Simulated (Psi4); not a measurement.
Internal rotation in SMILES COc1ccc([SeH])s1 (C₅H₆OSSe). Scanned: dihedral S8–C6–Se7–H14; all other coordinates were relaxed at GFN2-xTB. Points at φ and −φ are mirror images.

Geometry of the scan point at -60° (Å):
```
14

C     -2.4325     0.9945    -0.1957
O     -1.9126    -0.2815     0.0978
C     -0.5775    -0.4021     0.1350
C      0.1030    -1.5533     0.4032
C      1.5012    -1.3844     0.3484
C      1.8806    -0.1198     0.0222
Se     3.6555     0.5539    -0.0285
S      0.4993     0.9288    -0.1774
H     -3.5153     0.8961    -0.1598
H     -2.1018     1.7333     0.5418
H     -2.1227     1.3255    -1.1925
H     -0.3878    -2.4831     0.6200
H      2.2066    -2.1762     0.5287
H      3.5715     1.0844    -1.3780
```

Calculation: Psi4 1.11 with PBE-D3(BJ)/def2-SVP // GFN2-xTB.

Scanned values (°): -160, -140, -120, -100, -80, -60, -40, -20, 0, 20, 40, 60, 80, 100, 120, 140, 160, 180.

Q: Locate the minima and the barriers on this grid.

A: Lower than their neighbours: -80° (0.0 kJ/mol), 80° (0.0 kJ/mol). Higher than their neighbours: 0° (13.5 kJ/mol), 180° (15.1 kJ/mol). The whole profile spans 15.1 kJ/mol.
